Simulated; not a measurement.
An input meant for GaBr3⁺ (charge 1, doublet).

```yaml
crystal:
  periodic: [false, false, false]
  atoms:
    - {symbol: Ga, position_ang: [-0.000244, 0.000069, -0.000201]}
    - {symbol: Br, position_ang: [2.283517, -0.027092, 0.012774]}
    - {symbol: Br, position_ang: [-1.118234, 1.991418, -0.016859]}
    - {symbol: Br, position_ang: [-1.165028, -1.964396, 0.004286]}
basis:
  gaussian: {orbitals: 6-31G}
total_charge: 1
magnetization: {spin_polarized: true, initial_magnetization: 1}
hamiltonian: {xc: {name: HF}}
correlation: {method: mp2, frozen_orbitals: {Ga: 9}}
scf: {omitted_lower_state_checks: [starts]}
output: {forces: true}
```

```sh
$ dft run in.yaml --threads 2 --pin off --events-out ev --progress --plain --max-ram 32768MiB --backend cpu
```

Output, abridged:

```
Functional definition: HF
Error: "frozen_orbitals" has no count for Br
```

In this input frozen orbitals are typed for one element alone, and the program wants a count for each (the count typed has to fit that element's core, too). The input was rejected before any iteration.

Cost: the calculation behind this (4 atoms in its input) lasted 0.1 s of wall time on 2 threads of AMD EPYC 7R13. The host was shared, and the program was a development build.
